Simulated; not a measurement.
`C#C[O][GeH2][SiH3]` → `[SiH3]C#C[O][GeH3]`  (isomerisation)

Isolated molecules relaxed with PBE0-D4/def2-TZVP; ΔE leaves out vibrations. CCSD(T)/CBS is the MP2 limit (def2-TZVPP, def2-QZVPP) plus CCSD(T) − MP2 in def2-TZVPP, frozen cores. DFT in def2-TZVPP. B3LYP here is the variant with VWN-RPA as its local correlation; programs differ in this. For Ge outer-core shells are correlated without core-valence functions, which leaves a few kJ/mol of doubt a bond. Scalar relativity is left out up to krypton. Each species was taken in one conformer, which may not be the lowest.

**Question.** Is it downhill or uphill in electronic energy at CCSD(T)/CBS, and by how much? (Estimate.)

**Answer.** The calculation gave: Downhill: ΔE = -0.31 eV.

**Question.** What do these levels give: PBE-D4, r2SCAN-D4, B3LYP-D4, ωB97X-V, MP2/def2-TZVPP, HF/def2-QZVPP? (Best estimate.)

**Answer.** The calculation gave: PBE-D4 -0.22, r2SCAN-D4 -0.33, B3LYP-D4 -0.30, ωB97X-V -0.31, MP2/def2-TZVPP -0.40, HF/def2-QZVPP -0.52 eV.

Largest T1 diagnostic among the species: 0.013.

In def2-TZVPP, CCSD(T) changes the Hartree–Fock value by +0.17 eV (the triples alone add +0.01 eV) and MP2 changes it by +0.10 eV. The D4 term adds +0.06 eV with B3LYP and +0.03 eV with PBE0; it sums over pairs of atoms, weighted by their polarisabilities, and B3LYP, whose exchange is more repulsive, gets the larger term.

Wall times of runs on species here (11 atoms): PBE-D4/def2-TZVPP single point (2 runs), 3 to 3.2 s each; B3LYP-D4/def2-TZVPP single point (2 runs), 6.5 to 7.5 s each; PBE0-D4/def2-TZVP relaxation (2 runs), 26 to 33 s each; CCSD(T)/def2-TZVPP single point (2 runs), 4.9 to 5.3 min each. They ran on 4 threads of Arm Neoverse V1. The hosts were shared, so the times are rough. The program was a development build.
